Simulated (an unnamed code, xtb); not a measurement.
Relative energy of two structures of CH3AlFGe−

Structure I: a singlet given by its coordinates. Structure II: a singlet given by its coordinates. Both are isolated ions in the gas phase, relaxed with r2SCAN-D4/def2-SVPD.

I (Å):

```
atom    x (Å)    y (Å)    z (Å)
   C   1.0763  -1.1742  -0.0932
  Al  -0.5903  -0.3472  -0.2788
   F  -2.0979  -1.0843   0.1134
  Ge   2.5514  -0.1262  -0.6064
   H   1.2218  -2.1987   0.2837
   H  -0.8908   1.1319  -0.8141
   H   3.7253  -1.2102  -0.2873
```

Close contacts (Å): C1–Al2 1.87, C1–Ge4 1.88, Al2–F3 1.72, C1–H5 1.10, Al2–H6 1.60, Ge4–H7 1.63.

II (Å):

```yaml
atoms:
  - { symbol: C, position_ang: [0.4252, -1.3719, 0.7612] }
  - { symbol: Al, position_ang: [1.2567, -0.2706, -0.6449] }
  - { symbol: F, position_ang: [-0.2891, -0.4282, -1.6263] }
  - { symbol: Ge, position_ang: [-1.1775, -1.6540, -0.0307] }
  - { symbol: H, position_ang: [0.7368, -1.7522, 1.7428] }
  - { symbol: H, position_ang: [1.5082, 1.3188, -0.3805] }
  - { symbol: H, position_ang: [2.4704, -0.8895, -1.5411] }
```

Close contacts (Å): C1–Al2 1.97, C1–Ge4 1.81, Al2–F3 1.84, Al2–Ge4 2.87, F3–Ge4 2.20, C1–H5 1.10, Al2–H6 1.63, Al2–H7 1.63.

Task: Estimate which is lower in electronic energy at CCSD(T)/def2-SVPD + ΔMP2/def2-TZVPPD, and by roughly how much.

Result: Too close to call at this level: CCSD(T)/def2-SVPD + ΔMP2/def2-TZVPPD gives E(II) − E(I) = −0.26 kcal/mol.

The same difference at several levels:

```json
{"level": "r2SCAN-D4/def2-SVPD", "geometry": "r2SCAN-D4/def2-SVPD", "E(II) − E(I) (kcal/mol)": "−0.99", "departure from the last row (kcal/mol)": "−0.73", "job, with rough time for the two": "optimisation, 1.7 min"}
{"level": "HF/def2-SVPD", "geometry": "r2SCAN-D4/def2-SVPD", "E(II) − E(I) (kcal/mol)": "+0.20", "departure from the last row (kcal/mol)": "+0.46", "job, with rough time for the two": "part of the CCSD(T) run"}
{"level": "MP2/def2-SVPD", "geometry": "r2SCAN-D4/def2-SVPD", "E(II) − E(I) (kcal/mol)": "−1.05", "departure from the last row (kcal/mol)": "−0.78", "job, with rough time for the two": "part of the CCSD(T) run"}
{"level": "CCSD(T)/def2-SVPD", "geometry": "r2SCAN-D4/def2-SVPD", "E(II) − E(I) (kcal/mol)": "−2.10", "departure from the last row (kcal/mol)": "−1.83", "job, with rough time for the two": "single point"}
{"level": "CCSD(T)/def2-SVPD + ΔMP2/def2-TZVPPD", "geometry": "r2SCAN-D4/def2-SVPD", "E(II) − E(I) (kcal/mol)": "−0.26", "departure from the last row (kcal/mol)": "", "job, with rough time for the two": "single point, 58 s"}
```

The largest departure from CCSD(T)/def2-SVPD + ΔMP2/def2-TZVPPD is that of CCSD(T)/def2-SVPD, 1.83 kcal/mol. Levels run at GFN2-xTB geometries aren't shown. The last row adds to CCSD(T) the change of the MP2 difference between the two basis sets, here +1.83 kcal/mol.

With harmonic frequencies from r2SCAN-D4/def2-SVPD (ideal gas, rigid rotor, one conformer each, 600 K, 1 atm): on the last row, ΔE + ΔZPE = −0.25, ΔH = −0.48, ΔG = +2.00 kcal/mol.

The correlated steps freeze 16 core orbitals; the filled d shell of Ge is correlated, in a basis made for valence electrons. Programs: unnamed code; the last row on 2 threads of AMD EPYC 7R43 64-Core Processor (Zen 3) on a shared host.

Timing: 14 timed runs behind this (inputs of 7 atoms) needed 0.21 s to 2 min of wall time each (median 7.7 s), on 2 threads of AMD EPYC 7R43 (Zen 3). The machines were shared, so the times are rough. The unnamed code was a development build.
